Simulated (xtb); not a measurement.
The xtb input:
```
$ xtb mol.xyz --gfn 2 --chrg 1 --opt vtight --json

# file mol.xyz
4

F     -0.85241712    -0.98560571     0.01583982
C     -0.14287827     0.02579750    -0.00764617
F     -0.77964686     1.06029365    -0.07731721
Br     1.70978158    -0.03265644    -0.00168512
```

What is the computed HOMO-LUMO gap (GFN2-xTB run with xtb)?

2.66 eV

Estimate the total energy at the end of the optimisation that GFN2-xTB returns for this input.

-15.083620 Ha
